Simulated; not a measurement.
Reaction (ligand exchange at the Si–F bond): `F[Si]1(Cl)CO1` + NH₃ → `N[Si]1(Cl)CO1` + H–F

Isolated molecules relaxed with PBE0-D4/def2-TZVP; ΔE leaves out vibrations. CCSD(T)/CBS adds triple-zeta CCSD(T) − MP2 to the extrapolated MP2 energy (def2 sets, frozen cores). This one scheme is used for every species. Functionals use def2-TZVPP. B3LYP here is the variant with VWN-RPA as its local correlation; programs differ in this. One conformer a species, not always the lowest.

`F[Si]1(Cl)CO1`:

Cartesian coordinates in Å:
```
F -2.090 -0.410 -0.223
Si -0.677 -0.068 0.384
Cl -0.799 -0.343 2.373
C 0.823 -0.063 -0.573
O 0.109 1.228 -0.189
H 0.825 -0.215 -1.649
H 1.810 -0.129 -0.122
```

NH₃:

Z-matrix (Å, degrees):
```
N
H 1 1.013
H 1 1.013 2 107.1
H 1 1.013 2 107.1 3 -114.5
```

`N[Si]1(Cl)CO1`:

Cartesian coordinates in Å:
```
N 0.252 -1.208 -1.121
Si 0.305 0.221 -0.243
Cl 1.144 1.629 -1.448
C -0.685 0.716 1.166
O 0.720 0.167 1.334
H 0.007 -2.092 -0.710
H 0.442 -1.250 -2.106
H -1.426 0.068 1.630
H -0.759 1.749 1.498
```

H–F:

```xyz
2

F    -0.092    0.437    0.108
H     0.092   -0.437   -0.108
```

```json
{"level": "r2SCAN-D4", "ΔE (kJ/mol)": "67.1"}
{"level": "B3LYP-D4", "ΔE (kJ/mol)": "64.1"}
{"level": "CCSD(T)/def2-TZVPP", "ΔE (kJ/mol)": "62.7"}
{"level": "HF/CBS(def2)", "ΔE (kJ/mol)": "72.8"}
```

(1) What does CCSD(T)/CBS give? (Estimate.)

Largest T1 diagnostic among the species: 0.012.

Answers

(1) The calculation gave: +60.0 kJ/mol. The listed levels differ from it by 7.1, 4.1, 2.7, 12.8 kJ/mol.

From PBE to PBE0 (25 % exact exchange), in def2-TZVPP and without D4, ΔE moves by −3.3 kJ/mol. The D4 term adds −6.2 kJ/mol with B3LYP and −3.4 kJ/mol with PBE0; it sums over pairs of atoms, weighted by their polarisabilities, and B3LYP, whose exchange is more repulsive, gets the larger term.

CCSD(T)/CBS has its own doubt, a few kJ/mol and more with outer-core shells, so smaller differences from it don't rank the levels.

Wall times of runs on species here (2 to 9 atoms): PBE0-D4/def2-TZVPP single point (4 runs), 0.15 to 2.6 s each on 2 to 4 threads; r2SCAN-D4/def2-TZVPP single point (4 runs), 0.5 to 3.5 s each on 2 to 4 threads; PBE0-D4/def2-TZVP vibrational analysis (3 runs), 1.2 to 93 s each on 2 threads; CCSD(T)/def2-TZVPP single point (4 runs), 0.25 to 75 s each on 2 to 4 threads. They ran on various AMD EPYC, Arm Neoverse and Intel Xeon processors (where recorded). Some hosts were shared, and the program was a development build.
